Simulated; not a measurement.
Nudged elastic band run: ClF$_{4}$H$_{2}$OTa

Input:

```yaml
crystal:
  periodic: [false, false, false]
  atoms:
    - { symbol: Ta, position_ang: [-0.062426, -0.145058, 0.04216] }
    - { symbol: F, position_ang: [1.813767, -0.509805, 0.204424] }
    - { symbol: O, position_ang: [-0.286394, -0.549376, 1.877302] }
    - { symbol: H, position_ang: [-0.239463, -0.487612, 2.841358] }
    - { symbol: F, position_ang: [0.41415, 0.666623, -1.613988] }
    - { symbol: F, position_ang: [-1.456529, 1.135051, 0.132447] }
    - { symbol: F, position_ang: [-0.830283, -1.686708, -0.678608] }
    - { symbol: Cl, position_ang: [1.313767, 2.287219, 1.049209] }
    - { symbol: H, position_ang: [2.400212, 1.601365, 0.816497] }
basis:
  gaussian: { orbitals: def2-SVP }
hamiltonian:
  xc: pbe
  dispersion: d4
neb:
  order_check: false
  images: 5
  f_tol: 0.05
  max_iterations: 60
  final_atoms:
    - { symbol: Ta, position_ang: [-0.47515787, 0.1614523, -0.21625178] }
    - { symbol: F, position_ang: [2.26812696, 0.30528501, 2.34400508] }
    - { symbol: O, position_ang: [0.30681465, -0.80803968, 1.15364655] }
    - { symbol: H, position_ang: [1.08653704, -0.57235183, 1.75244947] }
    - { symbol: F, position_ang: [0.31060883, 0.01614765, -1.918319] }
    - { symbol: F, position_ang: [-1.86315316, 1.33498593, 0.26405001] }
    - { symbol: F, position_ang: [-1.73932465, -1.16156553, -0.67551989] }
    - { symbol: Cl, position_ang: [1.07941857, 1.99238931, 0.21799809] }
    - { symbol: H, position_ang: [2.09293062, 1.04339584, 1.74874248] }
  initial_path:
    images:
      - { positions_ang: [[-0.062426, -0.145058, 0.04216], [1.813767, -0.509805, 0.204424], [-0.286394, -0.549376, 1.877302], [-0.239463, -0.487612, 2.841358], [0.41415, 0.666623, -1.613988], [-1.456529, 1.135051, 0.132447], [-0.830283, -1.686708, -0.678608], [1.313767, 2.287219, 1.049209], [2.400212, 1.601365, 0.816497]] }
      - { positions_ang: [[-0.03340565, -0.09306551, 0.02128139], [1.97670536, -0.32697168, 0.16034396], [-0.20983671, -0.38200101, 1.91721691], [-0.26381995, -0.65074561, 2.66005117], [0.31022246, 0.4665814, -1.72536158], [-1.29161552, 1.31328279, 0.08415624], [-0.85925652, -1.68161171, -0.48805933], [1.14528648, 2.23900165, 1.22124551], [2.29252106, 1.42722868, 0.81992672]] }
      - { positions_ang: [[-0.00438531, -0.04107302, 0.00040279], [2.13964371, -0.14413837, 0.11626393], [-0.13327943, -0.21462602, 1.95713182], [-0.2881769, -0.81387922, 2.47874434], [0.20629492, 0.2665398, -1.83673516], [-1.12670203, 1.49151457, 0.03586548], [-0.88823004, -1.67651542, -0.29751066], [0.97680596, 2.19078431, 1.39328202], [2.18483012, 1.25309237, 0.82335645]] }
      - { positions_ang: [[0.02463504, 0.01091947, -0.02047582], [2.30258207, 0.03869495, 0.07218389], [-0.05672214, -0.04725103, 1.99704672], [-0.31253385, -0.97701283, 2.29743751], [0.10236738, 0.06649821, -1.94810874], [-0.96178855, 1.66974636, -0.01242528], [-0.91720357, -1.67141913, -0.10696199], [0.80832544, 2.14256696, 1.56531852], [2.07713918, 1.07895605, 0.82678617]] }
      - { positions_ang: [[-0.1419626, 0.06109708, -0.08573447], [2.29109703, 0.1275583, 0.82945762], [0.06445679, -0.30084725, 1.71591333], [0.15382311, -0.84212583, 2.11577483], [0.1717812, 0.04971469, -1.93817883], [-1.26224342, 1.55815955, 0.07973315], [-1.19124393, -1.50146793, -0.29648129], [0.89868982, 2.09250774, 1.11621171], [2.08240299, 1.06710265, 1.13410494]] }
      - { positions_ang: [[-0.30856023, 0.11127469, -0.15099313], [2.279612, 0.21642166, 1.58673135], [0.18563572, -0.55444346, 1.43477994], [0.62018008, -0.70723883, 1.93411215], [0.24119502, 0.03293117, -1.92824891], [-1.56269829, 1.44657274, 0.17189158], [-1.46528429, -1.33151673, -0.48600059], [0.9890542, 2.04244852, 0.6671049], [2.08766681, 1.05524924, 1.44142371]] }
      - { positions_ang: [[-0.47515787, 0.1614523, -0.21625178], [2.26812696, 0.30528501, 2.34400508], [0.30681465, -0.80803968, 1.15364655], [1.08653704, -0.57235183, 1.75244947], [0.31060883, 0.01614765, -1.918319], [-1.86315316, 1.33498593, 0.26405001], [-1.73932465, -1.16156553, -0.67551989], [1.07941857, 1.99238931, 0.21799809], [2.09293062, 1.04339584, 1.74874248]] }
```

Command:

```bash
$ dft run input.yaml --threads 4 --pin off --max-ram 5120MiB --backend cpu --events-out ev --progress --plain --runs-dir out
```

Output, in part (warnings, iteration lines, the closing report on the highest movable image, with atoms numbered from 0):

```
NEB end point (image 0): max|allowed force component| = 2.084e-2 eV/Å (the criterion of neb.relax_end_points is 1.000e-2)
NEB end point (image 6): max|allowed force component| = 2.477e-2 eV/Å (the criterion of neb.relax_end_points is 1.000e-2)
NEB iter   1: max|band force component| = 3.549e1 eV/Å  barrier→ = 7.3807 eV  barrier← = 7.2171 eV  Δτ_max = 0.2000 Å  (223 SCF iters)
NEB iter   2: max|band force component| = 3.117e0 eV/Å  barrier→ = 2.2287 eV  barrier← = 2.0651 eV  Δτ_max = 0.2000 Å  (194 SCF iters)
NEB iter   3: max|band force component| = 1.677e0 eV/Å  barrier→ = 1.0536 eV  barrier← = 0.8900 eV  Δτ_max = 0.1976 Å  (181 SCF iters)
NEB iter   4: max|band force component| = 1.482e0 eV/Å  barrier→ = 0.7571 eV  barrier← = 0.5935 eV  Δτ_max = 0.2000 Å  (174 SCF iters)
NEB iter   5: max|band force component| = 1.594e0 eV/Å  barrier→ = 0.6275 eV  barrier← = 0.4639 eV  Δτ_max = 0.1979 Å  (174 SCF iters)
NEB iter   6: max|band force component| = 1.191e1 eV/Å  barrier→ = 1.7162 eV  barrier← = 1.5526 eV  Δτ_max = 0.1006 Å  (178 SCF iters)
NEB iter   7: max|band force component| = 2.095e0 eV/Å  barrier→ = 0.4616 eV  barrier← = 0.2980 eV  Δτ_max = 0.2000 Å  (176 SCF iters)
NEB iter   8: max|band force component| = 4.253e0 eV/Å  barrier→ = 0.5366 eV  barrier← = 0.3729 eV  Δτ_max = 0.1002 Å  (181 SCF iters)
NEB iter   9: max|band force component| = 5.785e-1 eV/Å  barrier→ = 0.3837 eV  barrier← = 0.2201 eV  Δτ_max = 0.1883 Å  (177 SCF iters)
NEB iter  10: max|band force component| = 1.545e0 eV/Å  barrier→ = 0.4013 eV  barrier← = 0.2377 eV  Δτ_max = 0.1010 Å  (177 SCF iters)
NEB iter  11: max|band force component| = 7.324e-1 eV/Å  barrier→ = 0.3324 eV  barrier← = 0.1688 eV  Δτ_max = 0.1989 Å  (159 SCF iters)
NEB iter  12: max|band force component| = 4.698e-1 eV/Å  barrier→ = 0.3353 eV  barrier← = 0.1717 eV  CI = image 3  Δτ_max = 0.1977 Å  (159 SCF iters)
NEB iter  13: max|band force component| = 2.909e0 eV/Å  barrier→ = 0.3536 eV  barrier← = 0.1900 eV  CI = image 3  Δτ_max = 0.1012 Å  (167 SCF iters)
NEB iter  14: max|band force component| = 6.311e-1 eV/Å  barrier→ = 0.3192 eV  barrier← = 0.1556 eV  CI = image 3  Δτ_max = 0.2000 Å  (162 SCF iters)
NEB iter  15: max|band force component| = 4.062e-1 eV/Å  barrier→ = 0.3295 eV  barrier← = 0.1659 eV  CI = image 3  Δτ_max = 0.1493 Å  (159 SCF iters)
NEB iter  16: max|band force component| = 1.208e-1 eV/Å  barrier→ = 0.2837 eV  barrier← = 0.1201 eV  CI = image 3  Δτ_max = 0.0842 Å  (159 SCF iters)
NEB iter  17: max|band force component| = 3.701e-1 eV/Å  barrier→ = 0.2776 eV  barrier← = 0.1140 eV  CI = image 3  Δτ_max = 0.0420 Å  (160 SCF iters)
NEB iter  18: max|band force component| = 9.299e-2 eV/Å  barrier→ = 0.2770 eV  barrier← = 0.1134 eV  CI = image 3  Δτ_max = 0.0255 Å  (154 SCF iters)
NEB iter  19: max|band force component| = 6.607e-2 eV/Å  barrier→ = 0.2770 eV  barrier← = 0.1134 eV  CI = image 3  Δτ_max = 0.0169 Å  (152 SCF iters)
NEB iter  20: max|band force component| = 3.840e-2 eV/Å  barrier→ = 0.2769 eV  barrier← = 0.1133 eV  CI = image 3  Δτ_max = 0.0000 Å  (310 SCF iters)
Total energy: -27000.29867917 eV, -992.2426749999 hartree
Atom 0 at    -0.382963     0.338313     0.111078 Å, force     0.005239     0.011034     0.011395 eV/Å
Atom 1 at     2.296772    -0.284332     0.940206 Å, force     0.009579     0.007829    -0.011323 eV/Å
Atom 2 at    -0.195284    -0.460883     1.803812 Å, force    -0.001191    -0.003273    -0.001755 eV/Å
Atom 3 at     0.678186    -0.766233     2.129980 Å, force    -0.001523     0.001985     0.003571 eV/Å
Atom 4 at     0.718371     0.155695    -1.401192 Å, force     0.003192    -0.002634    -0.003124 eV/Å
Atom 5 at    -1.889992     1.441385     0.097964 Å, force    -0.000270    -0.000488    -0.002799 eV/Å
Atom 6 at    -1.427245    -1.070339    -0.597831 Å, force    -0.003688    -0.003419    -0.001261 eV/Å
Atom 7 at     0.963689     2.281129     0.674060 Å, force    -0.005355     0.004218    -0.002519 eV/Å
Atom 8 at     2.305267     0.676965     0.912724 Å, force    -0.005984    -0.015253     0.007817 eV/Å
Dipole moment:     0.260747    -0.097463     0.321881 e Å
```

The forces met the threshold. A vibrational analysis at the climbing image gives one clearly imaginary mode, 86i cm⁻¹: a first-order saddle point. The orbitals stay closed-shell, which can raise the energy where a bond breaks towards radicals; this wasn't checked here.

Final band (atoms are numbered from 1 in the order of the input):

```
image  path coordinate (Å)  energy (eV)  Ta1–F2 (Å)  Cl8–H9 (Å)  F2–H9 (Å)
    0                 0.00        0.000        1.92        1.31       2.27
    1                 0.92        0.112        1.98        1.34       1.69
    2                 1.83        0.188        2.42        2.02       0.98
    3                 2.75        0.277        2.87        2.10       0.96
    4                 3.54        0.215        3.34        2.10       0.96
    5                 4.34        0.175        3.63        2.07       0.96
    6                 5.14        0.164        3.76        2.07       0.96
```

Run time: 120 s on 4 threads of Intel(R) Xeon(R) Platinum 8488C (Sapphire Rapids) (shared host), peak memory 0.21 GiB.
